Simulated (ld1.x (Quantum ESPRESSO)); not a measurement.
**Scattering properties, ultrasoft potential for Tl**

ld1.x (Quantum ESPRESSO) 7.5 input, shortened:

```
&input
   title='Tl', zed=81., rel=1, dft='WC', iswitch=3,
   config='[Xe] 4f14 5d10 6s2 6p0'
 /
 &inputp
   pseudotype=3, tm=.true., lloc=-1, rcloc=0.95,
   nlcc=.false.
 /
6
5S  1  0   2.00   0.00  1.10  1.40  0.0
6S  2  0   2.00   0.00  1.10  1.40  0.0
5P  2  1   6.00   0.00  1.30  1.65  0.0
6P  3  1   0.00   0.00  1.30  1.65  0.0
5D  3  2  10.00   0.00  0.85  1.15  0.0
5D  3  2   0.00  -0.80  0.85  1.15  0.0
 &test
   configts(1)='5s2 5p6 5d10 6s2 6p0'
 /
```

The phase is arctan(r·u′/u) with u = r·R(r), unwrapped; energies in Ry, scanned from -12 to 5 Ry. A pole is an energy at which the radial function vanishes at the test radius. The pseudo phase is shifted by a multiple of π to meet the all-electron one at the reference energy, and phase errors are pseudo minus all-electron; the curves can meet again beyond the range given. Levels narrower than the energy grid can be missing from the lists of poles.

For each channel, where are the poles, and over which energies does the pseudopotential scatter like the atom?

```
channel  radius (bohr)  reference energy (Ry)  poles, all-electron       poles, pseudo  unbroken range about the reference energy with phases within 0.05 rad  phase error 1 Ry above the reference energy (rad)
      s           1.80                  -1.21                -9.99      -10.73, -10.12                                       not even at the reference energy                                             +0.857
      p           1.80                  -0.60                -5.64  -7.88, -5.75, 0.38                                       not even at the reference energy                                             -2.581
      d           1.80                  -1.67                -0.10               -0.25                                       not even at the reference energy                                             -0.028
```

A Bessel basis up to 400 Ry misses an occupied level by 2.45 Ry, so cutoffs and ghosts were not judged. Its overlap operator is not positive definite in a basis up to 400 Ry (lowest eigenvalue p -0.26), so the file is unfit for use: the generalised eigenproblem breaks down once the basis is large enough, and its test numbers describe a broken file. The potential misses its own reference levels by up to 2.1 eV, so it is not fit for use.

Phases in the p channel:

| E (Ry) | all-electron | pseudo |
| --- | --- | --- |
| -12.00 | 1.380 | 4.532 |
| -11.52 | 1.374 | 4.527 |
| -11.04 | 1.366 | 4.521 |
| -10.56 | 1.357 | 4.513 |
| -10.08 | 1.347 | 4.505 |
| -9.60 | 1.335 | 4.495 |
| -9.12 | 1.319 | 4.483 |
| -8.64 | 1.297 | 4.469 |
| -8.16 | 1.266 | 4.467 |
| -7.68 | 1.213 | 1.130 |
| -7.20 | 1.097 | 1.047 |
| -6.72 | 0.625 | 0.207 |
| -6.24 | -1.147 | -1.341 |
| -5.76 | -1.535 | -1.569 |
| -5.28 | -1.642 | -1.644 |
| -4.80 | -1.697 | -1.684 |
| -4.32 | -1.733 | -1.711 |
| -3.84 | -1.762 | -1.731 |
| -3.36 | -1.789 | -1.749 |
| -2.88 | -1.815 | -1.765 |
| -2.40 | -1.842 | -1.781 |
| -1.92 | -1.872 | -1.798 |
| -1.44 | -1.908 | -1.818 |
| -0.96 | -1.950 | -1.844 |
| -0.48 | -2.004 | -1.891 |
| 0.00 | -2.075 | -2.111 |
| 0.48 | -2.172 | -4.801 |
| 0.96 | -2.315 | -4.928 |
| 1.44 | -2.532 | -4.972 |
| 1.92 | -2.862 | -5.005 |
| 2.40 | -3.293 | -5.034 |
| 2.88 | -3.702 | -5.065 |
| 3.36 | -3.995 | -5.099 |
| 3.84 | -4.185 | -5.137 |
| 4.32 | -4.311 | -5.182 |
| 4.80 | -4.398 | -5.236 |

Cost: the calculation behind this took 4.8 s on one thread (processor not recorded).
